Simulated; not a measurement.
Reactions of `Cl[SiH2][SnH3]`.

Isolated molecules relaxed with PBE0-D4/def2-TZVP; ΔE leaves out vibrations. CBS: MP2 limit from def2 TZ/QZ plus the TZ coupled-cluster correction, frozen cores. This one scheme is used for every species. Elements past krypton have def2 core potentials. For Br, Sn outer-core shells are correlated without core-valence functions, which leaves a few kJ/mol of doubt a bond. Scalar relativity is left out up to krypton. One conformer a species, not always the lowest.

Q: Order these by ΔE at CCSD(T)/CBS, lowest first. (Estimate.)
A. `Cl[SiH2][SnH3]` + H–F → `[F][SnH3]` + `[SiH3]Cl`
B. `Cl[SiH2][SnH3]` + `NC[SiH3]` → `[SiH3]CN[SiH2]Cl` + `[SnH4]`
C. `Cl[SiH2][SnH3]` + HBr → `[Br][SnH3]` + `[SiH3]Cl`
D. `Cl[SiH2][SnH3]` + NH₃ → `N[SiH2][SnH3]` + HCl
E. `Cl[SiH2][SnH3]` + `BCC(F)Br` → `B[SiH](Cl)[SnH3]` + `CC(F)Br`
F. `Cl[SiH2][SnH3]` → `[SiH]Cl` + `[SnH4]`
G. `Cl[SiH2][SnH3]` + `c1ccccc1` → `[SnH3][c]1ccccc1` + `[SiH3]Cl`

A: C (-82.4 kJ/mol), B (-41.3 kJ/mol), A (-26.2 kJ/mol), E (+10.7 kJ/mol), G (+42.8 kJ/mol), D (+53.1 kJ/mol), F (+222.1 kJ/mol).

Largest T1 diagnostic: 0.014, for `[F][SnH3]`.

Wall times of runs on species here: PBE0-D4/def2-TZVP vibrational analysis (15 runs), 1.2 s to 3.2 min each. They ran on 2 to 4 threads of various AMD EPYC and Arm Neoverse processors (where recorded), plus one NVIDIA H100 GPU for one of the runs. Some shared hosts and GPUs; development build.
